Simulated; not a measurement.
A set of 12 reactions (substitution), with CCSD(T)/CBS values in kJ/mol:

```
                                                                          reaction     ΔE
                                           `OC(S)=[Se]` + H–F → `FC(S)=[Se]` + H₂O   49.9
                                         `C=C(F)[Te]C` + NH₃ → `C=C(N)[Te]C` + H–F  -35.6
                                 `NC(O)(F)O[SiH3]` + H–F → `NC(O)(F)F` + `O[SiH3]`    7.7
                                     `C=CC1(C=C)CC1` + `BN` → `BNC=C` + `C=CC1CC1`   12.0
`C[O][Sc]([F])[F]` + `O[SiH2][SiH](O)F` → `CO[SiH2][SiH](O)F` + `[OH][Sc]([F])[F]`    7.2
                                             `BCN=C=C` + `OBS` → `BCSBO` + `C=C=N`  -40.4
                                                `CC=C=CCl` + NH₃ → `CC=C=CN` + HCl   -2.7
                  `C=C(F)[SiH2]N` + `[NH2][SnH3]` → `C=C(F)[NH][SnH3]` + `N[SiH3]`   17.3
  `[NH2][Al]([Cl])[CH2][SiH3]` + `O[SiH2]O` → `O[SiH2]OC[SiH3]` + `[NH2][AlH][Cl]`  138.4
            `C[CH2][AlH][SeH]` + `C[Si](O)(F)F` → `CCO[Si](C)(F)F` + `[AlH2][SeH]`   74.5
            `CC(C)B(F)F` + `[F][SnH]([SH])[Cl]` → `C[S][SnH]([F])[Cl]` + `CCB(F)F`    4.3
                                             `BC(F)OC#C` + H–F → `BC(F)F` + `C#CO`    7.9
```

Isolated molecules relaxed with PBE0-D4/def2-TZVP; ΔE leaves out vibrations. CCSD(T)/CBS is the MP2 limit (def2-TZVPP, def2-QZVPP) plus CCSD(T) − MP2 in def2-TZVPP, frozen cores. This one scheme is used for every species. DFT in def2-TZVPP. B3LYP here is the variant with VWN-RPA as its local correlation; programs differ in this. def2 core potentials past Kr. For Sc, Se, Sn, Te outer-core shells are correlated without core-valence functions, which leaves a few kJ/mol of doubt a bond. Scalar relativity is left out up to krypton. One conformer a species, not always the lowest. Close contacts that the SMILES don't draw, and that count in the energies: S···B 2.14 Å in `BCSBO`.

Task: Give the mean, mean absolute and largest difference (level minus CCSD(T)/CBS, kJ/mol) for: PBE0-D4, B3LYP-D4, ωB97X-V, ωB97M-V, B2PLYP, r2SCAN, PBE0, B3LYP, MP2/def2-TZVPP, SCS-MP2/def2-TZVPP, HF/def2-QZVPP, SCS-MP2/def2-QZVPP, HF/CBS(def2), CCSD/CBS(def2). (An estimate is asked.)

Result: the program gave:
```
             level  mean  mean absolute  largest
           PBE0-D4  -4.2            4.9    -11.0
          B3LYP-D4  -4.1            7.1    -12.3
           ωB97X-V  -3.8            7.2     12.6
           ωB97M-V  -2.8            4.8    -12.2
            B2PLYP  -3.0            6.2    -11.7
            r2SCAN  -4.7            7.1    -14.8
              PBE0  -4.8            6.3    -15.8
             B3LYP  -5.1           11.0    -19.7
    MP2/def2-TZVPP   0.4            4.0     -9.7
SCS-MP2/def2-TZVPP  -0.9            2.5      6.9
     HF/def2-QZVPP  -4.5           16.5     46.6
SCS-MP2/def2-QZVPP  -0.4            1.7      6.1
      HF/CBS(def2)  -4.5           16.5     46.7
    CCSD/CBS(def2)  -0.2            2.2      8.5
```

The largest T1 diagnostic in the set is 0.017, for `[OH][Sc]([F])[F]` (customary mark 0.02).

CCSD(T)/CBS is a level of theory with its own doubt, and the functionals carry their triple-zeta basis error, so these figures describe this set and don't rank the functionals.

Wall-clock times of runs on species here (2 to 17 atoms): PBE0-D4/def2-TZVPP single point (44 runs), 0.15 to 17 s each on 2 to 4 threads, plus one NVIDIA H100 GPU for 3 of the runs; B97M-V/def2-TZVPP single point (32 runs), 0.45 to 18 s each on 2 to 4 threads, plus one NVIDIA H100 GPU for one of the runs; wB97M-V/def2-TZVPP single point (44 runs), 0.55 to 36 s each on 2 to 4 threads, plus one NVIDIA H100 GPU for 3 of the runs; CCSD(T)/def2-QZVPP single point (8 runs), 0.75 to 54 s each on 2 to 4 threads; PBE0-D4/def2-TZVP relaxation (44 runs), 0.65 s to 3 min each on 2 to 4 threads, plus one NVIDIA H100 GPU for 3 of the runs; CCSD(T)/def2-TZVPP single point (44 runs), 0.25 s to 14 min each on 2 to 4 threads, plus one NVIDIA H100 GPU for 4 of the runs. They ran on various AMD EPYC, Arm Neoverse and Intel Xeon processors (where recorded). Some hosts and some GPUs were shared with other jobs. The program was a development build.
